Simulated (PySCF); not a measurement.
**[Fe(NCS)6]3-: what the settings change**

[Fe(NCS)6]3-: Fe(III) (d5), charge -3. The structure is a PBE0-D3(BJ)/def2-SVP, IEF-PCM water geometry optimised for multiplicity 6; coordination octahedral, point group C1, metal–donor distances 2.08 Å.

```
19

Fe    0.0000    0.0000    0.0000
N     2.0781   -0.0051    0.0073
C     3.2576    0.0095    0.0403
S     4.8771    0.0281    0.0838
N    -2.0788   -0.0036    0.0023
C    -3.2588    0.0016    0.0059
S    -4.8791    0.0077    0.0107
N    -0.0044    2.0757    0.0057
C    -0.0481    3.2547    0.0335
S    -0.1052    4.8733    0.0701
N    -0.0029   -2.0836    0.0023
C     0.0026   -3.2633    0.0285
S     0.0097   -4.8836    0.0628
N     0.0045   -0.0031    2.0776
C     0.0229   -0.0189    3.2574
S     0.0471   -0.0402    4.8773
N    -0.0006   -0.0065   -2.0757
C    -0.0110   -0.0138   -3.2557
S    -0.0249   -0.0239   -4.8758
```

Method (PySCF 2.14, density fitting): CASSCF(5,5) with orbitals averaged over all microstates of the shell, strongly contracted NEVPT2 on the averaged canonical orbitals; basis x2c-TZVPall on the metal, x2c-SVPall elsewhere; spin-free X2C; IEF-PCM water; spin-orbit coupling by state interaction with the mean-field operator over all roots.

Base run: NEVPT2 ground state 6A1g-like, next 4T1g-like at 18295, then 4T1g-like at 18322 cm⁻¹, 10Dq(CASSCF) 11305, B(CASSCF) 1160, ζ 440 cm⁻¹, g 2.002 2.002 2.002, μeff(300 K) 5.92 μB.

**Question.** What happens with orbitals averaged over the highest spin alone?

**Answer.** NEVPT2 ground state 6A1g-like, next 4T1g-like at 20324, then 4T1g-like at 20350 cm⁻¹, 10Dq(CASSCF) 11131, B(CASSCF) 1226, ζ 459 cm⁻¹, g 2.002 2.002 2.002, μeff(300 K) 5.92 μB.

NEVPT2 on the d shell alone tends to put d–d bands too high for such charged or covalently bound ions. The geometry optimisation stopped short of its thresholds.

Run times: of two timed runs behind this (inputs of 19 atoms), the shorter needed 2.6 min of wall time and the longer 2.7 min, on one thread of Arm Neoverse V2. The hosts were shared with other jobs.
